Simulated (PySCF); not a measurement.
In(F)3(AsH3) (AsF₃H₃In), SMILES [AsH3].[F][In]([F])[F] (of its parts, which are bonded in the computed structure), neutral, multiplicity 1.

Geometry optimised at B3LYP-D3(BJ)/def2-SVP. The structure was generated by enumeration; whether it is a known compound was not checked. The def2 effective core potentials stand for the cores of In; spin–orbit coupling is left out.

Calculation: B3LYP/def2-TZVP in PySCF.

Symmetry labels are those of the subgroup Cs that the program uses (full group C3v).

Computed valence orbital energies around the gap with their symmetry:
| orbital | symmetry | energy (eV) |
|---|---|---|
| HOMO−7 | A' | -10.92 |
| HOMO−6 | A' | -10.76 |
| HOMO−5 | A" | -10.06 |
| HOMO−4 | A' | -10.06 |
| HOMO−3 | A" | -10.03 |
| HOMO−2 | A" | -9.89 |
| HOMO−1 | A' | -9.89 |
| HOMO | A' | -9.40 |
| LUMO | A' | -2.62 |
| LUMO+1 | A' | -1.22 |
| LUMO+2 | A" | -1.22 |
| LUMO+3 | A' | -0.81 |
